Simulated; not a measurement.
The numbers below are computed, except where a source is named.
Bk41+, configuration [Kr] 4d10 4f10 (the NIST ground configuration).

Level of theory: non-relativistic Kohn-Sham, TPSS, spin-polarised, spherical densities, point nucleus; open shells are filled with parallel spins first (spin-orbit coupling, left out, can overturn this in heavy ions); meta-GGA in the generalised Kohn-Sham scheme; relativity is left out, which matters for an element this heavy (a radial shooting solver on a logarithmic mesh with Libxc functionals).

Energy parts (eV):
| part | energy |
|---|---|
| total | -766673.32 |
| kinetic | 766577.16 |
| electron-nucleus | -1728045.09 |
| Hartree | 206006.31 |
| exchange-correlation | -11211.70 |

Orbitals (lengths in bohr, moments of r in powers of bohr; r(max) is where P^2 peaks):
| orbital | occ. | eigenvalue (eV) | r(max) | <1/r> | <r^2> | <r^4> |
|---|---|---|---|---|---|---|
| 1s down | 1 | -113741.1 | 0.01035 | 96.46 | 0.0003242 | 2.645e-07 |
| 1s up | 1 | -113741.1 | 0.01035 | 96.46 | 0.0003242 | 2.645e-07 |
| 2s up | 1 | -21203.95 | 0.05588 | 22.93 | 0.004956 | 0.00004098 |
| 2s down | 1 | -21203.67 | 0.05588 | 22.93 | 0.004955 | 0.00004097 |
| 2p up | 3 | -20597.68 | 0.04323 | 22.97 | 0.003634 | 0.00002533 |
| 2p down | 3 | -20597.50 | 0.04323 | 22.98 | 0.003634 | 0.00002532 |
| 3s up | 1 | -6548.092 | 0.1503 | 9.112 | 0.02938 | 0.001273 |
| 3s down | 1 | -6540.365 | 0.1502 | 9.120 | 0.02935 | 0.001270 |
| 3p up | 3 | -6250.947 | 0.1406 | 9.075 | 0.02673 | 0.001097 |
| 3p down | 3 | -6243.986 | 0.1405 | 9.083 | 0.02669 | 0.001094 |
| 3d up | 5 | -5699.499 | 0.1094 | 9.025 | 0.02010 | 0.0006894 |
| 3d down | 5 | -5694.503 | 0.1093 | 9.032 | 0.02006 | 0.0006869 |
| 4s up | 1 | -2704.964 | 0.3199 | 4.321 | 0.1219 | 0.02068 |
| 4s down | 1 | -2697.727 | 0.3200 | 4.313 | 0.1222 | 0.02076 |
| 4p up | 3 | -2564.533 | 0.3154 | 4.258 | 0.1205 | 0.02056 |
| 4p down | 3 | -2557.086 | 0.3156 | 4.249 | 0.1208 | 0.02066 |
| 4d up | 5 | -2305.502 | 0.3005 | 4.139 | 0.1150 | 0.01954 |
| 4d down | 5 | -2297.388 | 0.3008 | 4.129 | 0.1154 | 0.01967 |
| 4f up | 7 | -1954.891 | 0.2478 | 3.960 | 0.09797 | 0.01550 |
| 4f down | 3 | -1944.940 | 0.2482 | 3.953 | 0.09847 | 0.01568 |

The highest occupied level is 4f down at -1944.9 eV. Virial ratio -V/T = 2.00013. The density falls to 0.001 e/bohr^3 at r = 0.96 bohr.

The calculation behind this needed 0.18 s of wall time on one thread (processor not recorded).
